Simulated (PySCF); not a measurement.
Someone meant to run WB97X/aug-cc-pVDZ, TDA (PySCF) on germanium monoxide (GeO), singlet, at a GFN2-xTB geometry.

Input for PySCF:
```python
from pyscf import gto, scf, dft, tdscf

mol = gto.M(
    atom='''
Ge   -0.000000   -0.000000   -0.315157
O     0.000000    0.000000    1.260628
''',
    basis='aug-cc-pvdz',
    charge=0,
    spin=0,
    verbose=4,
)

mf = dft.RKS(mol)
mf.xc = 'wb97x'
mf.kernel()
td = mf.TDA()
td.nstates = 5
td.analyze()
td.kernel()
```

The log (banner, timings and long lists left out):

```
XC library pyscf.dft.libxc version 7.1.2
    S. Lehtola, C. Steigemann, M. J. T. Oliveira, and M. A. L. Marques,  SoftwareX 7, 1–5 (2018)
XC functionals = wb97x
    J.-D. Chai and M. Head-Gordon,  J. Chem. Phys. 128, 084106 (2008)
radial grids:
    Treutler-Ahlrichs [JCP 102, 346 (1995); DOI:10.1063/1.469408] (M4) radial grids

becke partition: Becke, JCP 88, 2547 (1988); DOI:10.1063/1.454033
pruning grids: <function nwchem_prune>
grids dens level: 3
symmetrized grids: False
atomic radii adjust function: <function treutler_atomic_radii_adjust>
small_rho_cutoff = 0
Set gradient conv threshold to 3.16228e-05
Initial guess from minao.
tot grids = 34728
init E= -2151.56270593623
  HOMO = -0.347558843949058  LUMO = -0.0571674264192615  gap/eV = 7.90195
cycle= 1 E= -2151.99503818144  delta_E= -0.432  |g|= 0.987  |ddm|= 1.44
  HOMO = -0.175824191600016  LUMO = 0.021116834414618  gap/eV = 5.35904
cycle= 2 E= -2150.97954719932  delta_E= 1.02  |g|= 2.32  |ddm|= 2.14
  HOMO = -0.398846870727247  LUMO = -0.016327776667299  gap/eV = 10.40887
cycle= 3 E= -2152.2246645863  delta_E= -1.25  |g|= 0.0506  |ddm|= 1.45
  HOMO = -0.400496245630779  LUMO = -0.00292323713297984  gap/eV = 10.81851
cycle= 4 E= -2152.22563123528  delta_E= -0.000967  |g|= 0.0248  |ddm|= 0.163
  HOMO = -0.402319940554872  LUMO = -0.00148844580888431  gap/eV = 10.90718
cycle= 5 E= -2152.22577113169  delta_E= -0.00014  |g|= 0.00547  |ddm|= 0.0287
  HOMO = -0.402222171185151  LUMO = -0.00110129505021048  gap/eV = 10.91506
cycle= 6 E= -2152.22577977445  delta_E= -8.64e-06  |g|= 0.000771  |ddm|= 0.00907
  HOMO = -0.402403785591436  LUMO = -0.001248249192492  gap/eV = 10.91600
cycle= 7 E= -2152.22578004925  delta_E= -2.75e-07  |g|= 0.000206  |ddm|= 0.0026
  HOMO = -0.40238494174896  LUMO = -0.00124747738098901  gap/eV = 10.91551
cycle= 8 E= -2152.22578006165  delta_E= -1.24e-08  |g|= 6.64e-05  |ddm|= 0.000379
  HOMO = -0.402375286576115  LUMO = -0.00124293310539212  gap/eV = 10.91537
cycle= 9 E= -2152.22578006306  delta_E= -1.41e-09  |g|= 8.7e-06  |ddm|= 0.000111
  HOMO = -0.4023744474849  LUMO = -0.00124272424291336  gap/eV = 10.91535
cycle= 10 E= -2152.22578006311  delta_E= -5e-11  |g|= 1.33e-06  |ddm|= 3.03e-05
  HOMO = -0.402374233952287  LUMO = -0.0012427530600653  gap/eV = 10.91534
Extra cycle  E= -2152.22578006312  delta_E= -6.37e-12  |g|= 7.87e-07  |ddm|= 4.13e-06
converged SCF energy = -2152.22578006312
Traceback (most recent call last):
  File "input.py", line 19, in <module>
  File "site-packages/pyscf/tdscf/rhf.py", line 416, in analyze
TypeError: unsupported operand type(s) for *: 'NoneType' and 'float'
```

**Question.** What went wrong, and how is it mended?

**Answer.** td.analyze() was called ahead of td.kernel(). The run stops with an error: `TypeError: unsupported operand type(s) for *: 'NoneType' and 'float'`. Mend: kernel first.
```diff
 td.nstates = 5
+td.kernel()
 td.analyze()
-td.kernel()
```
The mended run converges to -2152.22578 Eh.
